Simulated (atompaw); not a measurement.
Pseudopotential generation for sulfur: PAW (atompaw), PBE, scalar-relativistic.

atompaw 4.2.0.5 was run on this input:

```
S 16
GGA-PBE scalarrelativistic loggrid 1500 logderivrange -3 5 201
3 3 0 0 0 0
3 1 4
0 0 0
c
c
v
c
v
1
1.80 1.80 1.50 1.05
y
3.7
n
y
3.25
n
custom polynom gramschmidtortho sinc
2 -0.5 troulliermartins
1.80
1.65
1.80
1.80
PWSCFOUT
UPFDX 0.0125d0 UPFXMIN -7.d0 UPFZMESH 16.d0
END
```

Command:

```bash
atompaw < S.input > S.log
```

Output (summary file):

```
Completed calculations for S (AE)

 Exchange-correlation type: GGA, Perdew-Burke-Ernzerhof

 Radial integration grid is logarithmic
 r0 =   4.9965115E-04 h =   7.9944185E-03   n =      1500 rmax =   8.0000000E+01

 Scalar relativistic calculation

 AEatom converged in  28 iterations
   nz     =  16.00
   delta  =       9.027670778420E-17

 All Electron Orbital energies:
  n  l      occupancy      energy
  1  0      2.0000000E+00 -1.7683308E+02
  2  0      2.0000000E+00 -1.5560289E+01
  3  0      2.0000000E+00 -1.2683271E+00
  2  1      6.0000000E+00 -1.1502956E+01
  3  1      4.0000000E+00 -5.1513328E-01

 Total energy
   Total                    :     -798.09183645561507

 ---
 Completed calculations for S (SC)

 Exchange-correlation type: GGA, Perdew-Burke-Ernzerhof

 Radial integration grid is logarithmic
 r0 =   4.9965115E-04 h =   7.9944185E-03   n =      1500 rmax =   8.0000000E+01

 Scalar relativistic calculation

 SCatom converged in   2 iterations
   nz     =  16.00
   delta  =       7.470303512058E-17

 Valence Electron Orbital energies:
  n  l      occupancy      energy
   3  0      2.0000000E+00 -1.2683271E+00
   3  1      4.0000000E+00 -5.1513328E-01

 Total energy
   Total                    :     -798.09183645725682
   Valence                  :      -65.99045122913216

 PAW parameters:
       lmax =            1
         rc =    1.8083272766850391
        irc =         1026
   rc_shape =    1.8083272766850391
    rc_vloc =    1.5045214282616985
    rc_core =    1.0497816913705691
   Vloc: Norm-conserving Troullier-Martins with l= 2;e=  -5.0000E-01
   Projector type: polynomial pseudization + Gram-Schmidt ortho.
   Sinc^2 compensation charge shape zeroed at rc

 Number of basis functions     4
 No.   n  nodes  l      Energy         Cp coeff         Occ
  1    3    2    0   -0.1268327E+01  0.1000000E+01  0.2000000E+01
  2  999    3    0    0.3700000E+01  0.3080871E-01  0.0000000E+00
  3    3    1    1   -0.5151333E+00  0.1000000E+01  0.4000000E+01
  4  999    2    1    0.3250000E+01  0.3079976E-01  0.0000000E+00

 Eigenvalues of overlap operator (in the basis of projectors):
    1        3.34892858E-02
    2        7.18691406E-02
    3        1.04366520E+00
    4        7.97213717E+00

 Orbital leakage outside PAW augmentation regions
   orb  is_core?  %out_of_sphere
   1 0    T           0.00
   2 0    T           0.01
   3 0    F          37.50
   2 1    T           0.01
   3 1    F          55.30

 Summary of PAW energies
   Total valence energy     :    -65.99047668042994
   Smooth energy            :      4.63764911395134
   One center               :    -70.62812579438128
   Smooth kinetic           :      7.49398256740473
   Vloc energy              :     -4.10579810294026
   Smooth exch-corr         :     -6.82698679708752
   One-center xc            :    -44.10403236501372
```

The run took about 1.1 s on one core of a shared server CPU.
